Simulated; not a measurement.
Task: Species: Rn3+. Configuration: [Hg] 6p3. Calculated with a radial shooting solver on a logarithmic mesh with Libxc functionals: Dirac Kohn-Sham, revPBE, spin-unpolarised, spherical densities, finite nucleus; open shells are shared between the two j in proportion to 2j + 1; Fermi nuclear charge, rms radius 5.6915 fm.

Spin-orbit splittings of the eigenvalues, e(l+1/2) - e(l-1/2), with zeta = 2 splitting/(2l+1) and mean radii in bohr:

shell  occ.  splitting (eV)  zeta (eV)  <r> j=l-1/2  <r> j=l+1/2
2p        6            2750       1834      0.05103      0.06045
3p        6           622.1      414.7       0.1532       0.1703
3d       10           130.3      52.10       0.1475       0.1526
4p        6           156.3      104.2       0.3563       0.3915
4d       10           29.14      11.65       0.3923       0.4033
4f       14           7.043      2.012       0.4043       0.4101
5p        6           32.68      21.79       0.8112       0.8947
5d       10           4.463      1.785        1.051        1.084
6p        3               ?          ?        2.010        2.222

Estimate the 6p splitting.

Result: 4.834 eV (zeta = 3.223 eV).

The calculation behind this needed 0.23 s of wall time on one thread (processor not recorded).
